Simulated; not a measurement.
Species: HBN, charge 0, doublet. Linear H–B–N, with H on boron (SMILES B=[N], doublet).
B3LYP-D3(BJ)/def2-TZVP minimum from the program:
```
B
N 1 1.3055
H 1 1.1689 2 180.00
```
Charge 0, spin multiplicity 2.

Total energies in cc-pVQZ, 9 correlated electrons, 2 frozen orbitals. Open shells are spin-unrestricted; no spin-orbit coupling. Correlated methods leave the cores frozen. No relativity. The UHF reference of HBN (B=[N], doublet) is spin-contaminated (<S^2> up to 0.03 over the pure value in the sets run).

```
method    program  energy (Eh)  minus CCSDT(Q) (mEh)
--------  -------  -----------  --------------------
HF        unnamed    -79.66593                298.77
MP2       unnamed    -79.93182                 32.88
CCSD      unnamed    -79.95028                 14.42
CCSD(T)   unnamed    -79.96304                  1.66
CCSDT(Q)  unnamed    -79.96470                  0.00
```

Rough core times of the program's runs on a shared machine: CCSD(T) 60 s, CCSDT(Q) 70 min.
